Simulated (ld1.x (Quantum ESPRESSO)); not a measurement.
Values are calculated unless marked as measured or tabulated.
Pseudopotentials across the periodic table

Generated with ld1.x 7.5 (TM, RRKJ, ultrasoft, PAW), atompaw 4.2 or ONCVPSP 4.0.1. The cutoff is in Ry: for ld1.x and atompaw files where the sum of valence levels is converged to 10 mRy in a Bessel basis, for ONCV files where the hardest occupied wave has 1 mHa per electron of residual kinetic energy. The error is the largest all-electron minus pseudo excitation energy over each file’s own test configurations (ionisations up to +4, promotions, holes and added fractions of an electron), all of which were solved. The labels leave out finer settings (local radius, basis sizes, second energies), which also bear on the numbers. Spin-polarised tests are not counted. The rows are a selection from randomly drawn settings: files with unsolved tests, undetermined cutoffs or missed reference levels are left out.

A true bound ghost makes a file unfit for plane-wave use even where its test errors are small: the radial tests pick states by their node count and pass the ghost by.

```csv
element,potential,cutoff (Ry),largest error (meV),bound ghosts
P,"ultrasoft, PBE, scalar-relativistic, rc 1.55/2.10 (sp), local smoothed, core correction no, reference 3s2 3p2.5",15,+128,none
Sn,"PAW, Wu–Cohen, scalar-relativistic, rc 2.40/2.60/3.00 (spd), local smoothed, core correction yes, reference 5s2 5p2",6,-441,none
Po,"TM semilocal, PBEsol, non-relativistic, rc 1.75/2.45/1.10 (spd), local d, core correction no, reference 5d10 6s2 6p3",100,-235,none
```

Fill in the row for Os: TM semilocal, LDA (PZ), scalar-relativistic, rc 1.85/2.55/1.80 (spd), local s, core correction yes, reference 5d6 6s1.5 6p0.5.

cutoff 40 Ry, largest error -65 meV, bound ghosts: none.

Fill in the row for Pd: TM, PBEsol, scalar-relativistic, rc 1.45/1.68/1.20 (spd), local p, core correction no, reference 4s2 4p6 4d10 5s0.

cutoff 80 Ry, largest error +913 meV, bound ghosts: none.

Fill in the row for Te: TM, BP86, scalar-relativistic, rc 1.90/1.95/1.90 (spd), local d, core correction yes, reference 5s2 5p3.

cutoff 30 Ry, largest error -171 meV, bound ghosts: s, p.

Cost: 6 timed runs behind this took 1.3 to 2.7 s of wall time each (median 2.1 s), on one thread (processor not recorded).
